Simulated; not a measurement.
Consider the hydrogenolysis of a C–F bond: `F[C@H]1[C@H](F)C1(F)F` + H₂ → `F[C@H]1[C@H](F)[C@H]1F` + H–F.

Calculated with an electronic-structure code (gas phase, PBE0-D4/def2-TZVP geometries, no zero-point term in ΔE). CBS: MP2 limit from def2 TZ/QZ plus the TZ coupled-cluster correction, frozen cores. This one scheme is used for every species. Functionals use def2-TZVPP.

`F[C@H]1[C@H](F)C1(F)F`:

Z-matrix (Å, degrees):
```
C
C 1 1.508
F 1 1.348 2 119.1
C 1 1.492 2 59.6 3 -111.0
H 1 1.087 2 116.5 3 143.8
F 2 1.348 1 119.1 3 -137.9
H 2 1.087 1 116.5 3 5.8
F 4 1.332 1 120.3 2 107.1
F 4 1.332 1 117.9 2 -111.0
```

H₂:

Cartesian coordinates in Å:
```
H -0.090 -0.133 0.337
H 0.090 0.133 -0.337
```

`F[C@H]1[C@H](F)[C@H]1F`:

Cartesian coordinates in Å:
```
F 1.630 -0.888 0.597
C 0.445 -0.743 -0.037
C -0.631 0.107 0.585
F -0.399 0.715 1.770
C 0.124 0.596 -0.600
F -0.491 0.698 -1.804
H 0.125 -1.634 -0.566
H -1.656 -0.228 0.463
H 0.853 1.377 -0.407
```

H–F:

Z-matrix (Å, degrees):
```
F
H 1 0.920
```

| level | ΔE (kcal/mol) | difference from CCSD(T)/CBS |
| --- | --- | --- |
| PBE-D4 | -19.2 | 4.2 |
| revPBE-D4 | -18.9 | 4.5 |
| B97M-V | -19.4 | 4.0 |
| PBE0-D4 | -21.0 | 2.4 |
| ωB97M-V | -20.2 | 3.2 |
| B2PLYP | -21.8 | 1.6 |
| revPBE | -20.1 | 3.3 |
| PBE0 | -21.3 | 2.1 |
| BHLYP | -22.2 | 1.2 |
| CAM-B3LYP | -20.5 | 2.9 |
| MP2/def2-SVP | -18.5 | 4.9 |
| CCSD/def2-SVP | -18.5 | 4.9 |
| CCSD(T)/def2-SVP | -17.5 | 5.9 |
| MP2/def2-TZVPP | -23.6 | -0.2 |
| CCSD/def2-TZVPP | -23.0 | 0.4 |
| CCSD(T)/def2-TZVPP | -22.2 | 1.2 |
| CCSD(T)/CBS | -23.4 | 0 |

Largest T1 diagnostic among the species: 0.012.

Leaving LDA and LC-ωPBE aside and taking each functional with its dispersion term where it has one, the values, not all of them listed here, spread over 4.0 kcal/mol, from PBE-QIDH to r2SCAN-D4. LDA lies +1.9 kcal/mol from PBE without D4. At CCSD(T), def2-SVP lies +5.9 kcal/mol from the extrapolated value and def2-TZVPP +1.2 kcal/mol. From BLYP to BHLYP (50 % exact exchange), in def2-TZVPP and without D4, ΔE moves by −2.4 kcal/mol.

CCSD(T)/CBS has its own doubt, a few kJ/mol and more with outer-core shells, so smaller differences from it don't rank the levels.

Wall-clock times of runs on species here (2 to 9 atoms): revPBE-D4/def2-TZVPP single point (4 runs), 0.1 to 1.9 s each; PBE0-D4/def2-TZVPP single point (4 runs), 0.05 to 2.8 s each; r2SCAN-D4/def2-TZVPP single point (4 runs), 0.2 to 4.8 s each; B97M-V/def2-TZVPP single point (4 runs), 0.15 to 9 s each; PBE0-D4/def2-TZVP relaxation (4 runs), 0.15 to 22 s each; CCSD(T)/def2-TZVPP single point (4 runs), 0.1 s to 5.3 min each. They ran on 2 to 4 threads of Arm Neoverse V1 (where recorded). Some hosts were shared, so the times are rough. The program was a development build.
